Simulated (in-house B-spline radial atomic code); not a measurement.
Settings and results of a run for Hs2+. Method: scalar-relativistic (X2C) Hartree-Fock, spin-polarised, averaged over the determinants with the given up and down occupations, Fermi nucleus of rms radius 5.96664 fm. Calculated with an all-electron radial atomic-structure program (B-spline basis).

Command:
```bash
python run_scf.py task.json out
```
Settings (nuclear radius in fm, mass in u):
```
Z                108
configuration    [Rn] 5f14 6d5 7s1
hamiltonian      x2c
method           hf
spin_polarised   True
nucleus          fermi
rms_radius       5.96664
atomic_mass      269.13365
speed_of_light   137.035999084
```

Output (hartree, bohr):
```
 radial grid: 80 intervals, B-splines of order 8, outer radius 60 bohr

 iter        energy (Eh)    residual
    1      -42593.985111    2.73e+00
    2      -42599.970320    2.80e-01
    3      -42600.335452    9.76e-02
    4      -42600.372664    3.89e-02
    5      -42600.379833    8.18e-03
    6      -42600.380353    1.10e-03
    7      -42600.380375    2.58e-04
    8      -42600.380377    2.63e-05
    9      -42600.380377    8.88e-06
   10      -42600.380377    1.10e-06
   11      -42600.380377    1.82e-07

 total energy                    -42600.38038
 kinetic                           58516.0018
 electron-nucleus                -115875.7069
 electron-electron                 14759.3247

 orbital      occ     eigenvalue          <r>       <r^2>       <1/r>       r_max
 1s up      1.000     -6405.3270   0.00946432 0.000134946     209.582    0.004658
 1s down    1.000     -6405.3251   0.00946432 0.000134946     209.582    0.004658
 2s up      1.000     -1287.9879    0.0428322  0.00225477     51.8547     0.03653
 2s down    1.000     -1287.9749    0.0428321  0.00225476     51.8549     0.03653
 2p up      3.000     -1008.0236    0.0424253  0.00223484     31.1204     0.03228
 2p down    3.000     -1008.0111     0.042425  0.00223481     31.1207     0.03228
 3s up      1.000      -345.8624     0.113693   0.0149829     17.5381       0.106
 3s down    1.000      -345.8588     0.113693   0.0149829     17.5379       0.106
 3p up      3.000      -269.8943     0.121296    0.017226     12.1938      0.1122
 3p down    3.000      -269.8922     0.121294   0.0172254      12.194      0.1122
 3d up      5.000      -213.7382     0.113213   0.0149845      10.582     0.09342
 3d down    5.000      -213.7301     0.113217   0.0149854     10.5817     0.09342
 4s up      1.000       -99.0534     0.244584   0.0677333     7.23027      0.2355
 4s down    1.000       -99.0406     0.244597   0.0677395     7.22945      0.2355
 4p up      3.000       -74.0480     0.268946   0.0823574      5.4692      0.2579
 4p down    3.000       -74.0383     0.268945   0.0823553     5.46897      0.2579
 4d up      5.000       -52.6239     0.279991   0.0902013     4.76884      0.2625
 4d down    5.000       -52.6078     0.280028   0.0902237     4.76802      0.2625
 5s up      1.000       -25.8565     0.491543    0.270214     3.20142      0.4737
 5s down    1.000       -25.8250     0.491731    0.270443     3.20019      0.4737
 5p up      3.000       -17.5528     0.558271    0.349831     2.51705      0.5322
 5p down    3.000       -17.5261     0.558548    0.350175     2.51547      0.5324
 4f up      7.000       -33.0116     0.267565   0.0826089     4.37905      0.2222
 4f down    7.000       -33.0059     0.267539   0.0825919     4.37939      0.2222
 5d up      5.000        -9.8110     0.639333    0.463479     2.09817      0.5914
 5d down    5.000        -9.7818     0.639771    0.463877     2.09545       0.592
 6s up      1.000        -5.2020      1.04909     1.23068     1.34487      0.9677
 6s down    1.000        -5.0604      1.03275     1.19031     1.37115      0.9616
 6p up      3.000        -2.9992      1.30399     1.91143     1.00628       1.165
 6p down    3.000        -2.7120      1.26167     1.78413      1.0463       1.145
 5f up      7.000        -2.7647     0.804959    0.761919     1.61669      0.6713
 5f down    7.000        -2.7297     0.791776     0.73205     1.63629      0.6696
 6d up      5.000        -1.0996       1.8633     3.96589    0.682997       1.561
 7s up      1.000        -1.0436      2.48923     6.92659    0.526678       2.252
```

Cost of the run: 0.65 s on 1 thread of Arm Neoverse V2 (shared host).

One-electron X2C: radii and densities carry no picture-change correction, so inner-shell <1/r> comes out high (for 1s by about 2 % at Z = 33, 5 % at 54, 10 % at 75, 30 % at 118) and <r> low.
